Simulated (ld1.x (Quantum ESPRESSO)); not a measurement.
# What the settings do to the TM potential of uranium

Base potential:

```json
{"Element": "uranium", "Generator": "ld1.x (Quantum ESPRESSO) 7.5", "Type": "norm-conserving Troullier–Martins (Kleinman–Bylander form)", "Functional": "PBE", "Relativity": "scalar-relativistic", "Frozen core": "[Xe] 4f14 5d10", "Valence charge": "14", "Reference configuration": "5f3 6s2 6p6 6d1 7s1.5 7p0 (charge +0.5)", "Partial waves": "6p (bound): rc 2.20 bohr; 6d (bound): rc 3.30 bohr; 5f (bound): rc 1.05 bohr; 6s (bound): rc 1.50 bohr", "Local potential": "the s channel", "Core correction": "none"}
```

Occupied shells without a wave of their own: 7s. They enter only through the test configuration that unscreens the potential.

All-electron outer shells of the reference configuration (PBE, scalar-relativistic, ld1.x):

| shell | level (eV) | outermost node (bohr) | outermost maximum (bohr) |
| --- | --- | --- | --- |
| 5p | -210.11 | 0.41 | 0.71 |
| 5d | -101.87 | 0.43 | 0.80 |
| 6s | -50.76 | 0.78 | 1.35 |
| 6p | -26.14 | 0.89 | 1.61 |
| 7s | -6.68 | 1.75 | 3.42 |
| 5f | -6.23 | 0.44 | 1.05 |
| 6d | -4.99 | 1.07 | 2.38 |
| 7p | -3.15 | 2.20 | 4.67 |

Cutoffs, loose and tight: the cutoffs (Ry, on a coarse ladder) from which the occupation-weighted sum of valence levels, in a spherical-Bessel basis at the reference potential, stays within 10 and 1 mRy of its value at 400 Ry. They do not see the model core or the augmentation charge, which bear on the density cutoff. Test errors are all-electron minus pseudo excitation energies from the reference, over the configurations 5f3 6s2 6p6 6d1 7s2 7p0; 5f3 6s2 6p6 6d1 7s1 7p0; 5f3 6s2 6p6 6d1 7s0 7p0; 5f3 6s2 6p6 6d0 7s0 7p0; 5f3 6s2 6p5 6d1 7s2 7p0; 5f3 6s2 6p6 6d2 7s0 7p0; 5f4 6s2 6p6 6d0 7s2 7p0. A dash means not determined; rows that change the core or the reference have their own tests. The largest error is taken over the tests solved by every variant that gives reliable tests at all: 5f3 6s2 6p5 6d1 7s2 7p0; 5f3 6s2 6p6 6d0 7s0 7p0; 5f3 6s2 6p6 6d1 7s0 7p0; 5f3 6s2 6p6 6d1 7s1 7p0; 5f3 6s2 6p6 6d1 7s2 7p0; 5f3 6s2 6p6 6d2 7s0 7p0.

Cutoffs are not given where the Bessel-basis levels miss the radial ones by over 6 mRy, ghosts where they miss by over 20 mRy; a channel whose overlap is not positive is not tested.

```csv
change,outcome,"cutoff, loose","cutoff, tight",bound ghosts,largest test error (meV)
base,generated,160 Ry,180 Ry,none,-228
"all radii scaled by about 0.76 (s 1.14, p 1.68, d 2.52, f 0.80 bohr)","generated, misses its reference levels by 3.19 eV",–,–,not determined,+4779
"all radii scaled by about 0.91 (s 1.36, p 2.00, d 3.00, f 0.96 bohr)",generated,200 Ry,230 Ry,none,-307
"all radii scaled by about 1.04 (s 1.56, p 2.30, d 3.44, f 1.10 bohr)",generated,140 Ry,160 Ry,none,-244
"all radii scaled by about 1.25 (s 1.88, p 2.74, d 4.12, f 1.32 bohr)",failed: run_pseudo: Errors in PS-KS equation,–,–,–,–
"all radii scaled by about 1.38 (s 2.08, p 3.04, d 4.56, f 1.46 bohr)",failed: the pseudo-atom did not reach self-consistency,–,–,–,–
```

(1) What comes out with this change to the base: all radii scaled by about 1.11 (s 1.66, p 2.44, d 3.66, f 1.16 bohr)?

Results:

(1) outcome: generated; cutoff, loose: 140 Ry; cutoff, tight: 160 Ry; bound ghosts: none; largest test error (meV): -309.

Reading the sweep of the scale of all radii (base = 1) (base included, trends over the rows without a ghost): The loose cutoff falls from 200 Ry at 0.91 to 140 Ry at 1.11. A larger radius leaves more room for a smooth pseudo-wave, so fewer plane waves are needed; a smaller one forces it to follow the all-electron wave where it bends sharply. The generation fails at 1.25, 1.38.

Timing: 7 timed runs behind this (2 unconverged or failed) lasted 0.78 to 4.3 s of wall time each (median 3.1 s), on one thread (processor not recorded).
